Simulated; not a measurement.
All-electron atom: Sc+ in [Ar] 3d1 4s1 (the NIST ground configuration).

All-electron calculation, scalar-relativistic Kohn-Sham, PBE, spin-unpolarised, spherical densities, point nucleus. Program: a radial shooting solver on a logarithmic mesh with Libxc functionals.

Energy parts (Ry):
| part | energy |
|---|---|
| total | -1527.60590 |
| kinetic | 1539.24229 |
| electron-nucleus | -3618.84787 |
| Hartree | 629.43717 |
| exchange-correlation | -77.43749 |

Orbitals (lengths in bohr, moments of r in powers of bohr; r(90%) holds 90 % of the orbital's charge):
orbital,occ.,eigenvalue (Ry),<r^4>,r(90%)
1s,2,-323.7169,0.0001326,0.130
2s,2,-35.37743,0.03447,0.534
2p,6,-29.05220,0.02834,0.507
3s,2,-4.55964,2.884,1.61
3p,6,-2.98555,4.534,1.80
3d,1,-0.73260,36.70,2.98
4s,1,-0.71498,258.0,4.97

The highest occupied level is 4s at -9.728 eV. For comparison, the ionisation energy in NIST's Atomic Spectra Database is 12.800 eV (measured). In exact Kohn-Sham theory the highest level is minus the ionisation energy, but local and semilocal functionals leave it too shallow, through self-interaction and a potential that decays too fast; potentials with the right tail come closer. The density falls to 0.001 e/bohr^3 at r = 4.27 bohr. Summed over all electrons, <r^2> = 29.98 bohr^2, which gives a Langevin (diamagnetic) susceptibility term of -23.7 x 10^-6 cm^3/mol.

Beside tabulated values, note that spin-unpolarised runs miss the spin-polarisation part of the exchange energy of open shells.

Cost: the calculation behind this took 0.11 s of wall time on one thread (processor not recorded).
